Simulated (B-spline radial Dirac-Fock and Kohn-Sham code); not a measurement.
Auger decay of the N4 hole in Th³⁺

System: the Th³⁺ ion, [Rn] 5f1, inside a Watson sphere of charge -3 and radius 1.6 Å (a model of the Madelung potential; inside it an electron's potential energy is raised by 27.0 eV).

Input of the calculation (task.json; shells as n, l, electrons):

```json
{"items": [{
  "Z": 90,
  "q": 3,
  "cfg": [[1, 0, 2], [2, 0, 2], [2, 1, 6], [3, 0, 2], [3, 1, 6], [3, 2, 10], [4, 0, 2], [4, 1, 6], [4, 2, 10], [4, 3, 14], [5, 0, 2], [5, 1, 6], [5, 2, 10], [5, 3, 1], [6, 0, 2], [6, 1, 6]],
  "A": 232,
  "rrms": 5.7848,
  "watson": [-3, 1.6],
  "do": ["binding", "quiet", "decay"],
  "holes": ["K", "L1", "L2", "L3", "M1", "M2", "M3", "M4", "M5", "N1", "N2", "N3", "N4", "N5", "N6", "N7"]
}]}
```

Run with: `python xray_run.py task.json out`

Method: a relativistic independent-particle model: LDA orbitals of the hole state, radiative multipoles to third order, Auger rates from the Coulomb interaction with a continuum orbital, Dirac-Fock energies. Computed with a radial finite-basis atomic code. Kinetic energies are configuration averages from the vacuum level; the two-hole energies are estimated from single-hole states.

```
transition  kinetic energy (eV)  width (meV)  share (%)
   N4-N6N6                 3.41          129        2.1
   N4-N6N7                11.71          165        2.7
   N4-N5P3                17.17         19.5        0.3
   N4-N6O1                62.02          731       12.1
   N4-N7O1                71.30         56.4        0.9
   N4-N6O2                125.4          623       10.3
   N4-N7O2                134.5          107        1.8
   N4-N6O3                173.0          771       12.7
   N4-N7O3                182.4         50.9        0.8
   N4-N6O4                269.6          756       12.5
   N4-N6O5                276.7          769       12.7
   N4-N7O4                278.7          836       13.8
   N4-N7O5                286.1         35.5        0.6
   N4-O1O4                317.9         73.8        1.2
   N4-N6P1                324.0          142        2.3
   N4-N6P2                344.7          105        1.7
   N4-N6P3                353.5          123        2.0
   N4-O2O4                382.3         50.1        0.8
   N4-O3O4                426.9          106        1.7
   N4-O4O4                522.1         65.5        1.1
   N4-O4O5                528.7          129        2.1
```

Coster-Kronig rates are the weakest part of this model and often come out 1.5 to 2.5 times too large. The listed channels hold 97 % of the non-radiative rate. Summed by principal shells, of 6.05 eV in all: NNO 78.6 %, NOO 8.6 %, NNP 7.0 %, NNN 5.1 %, NOP 0.8 %.
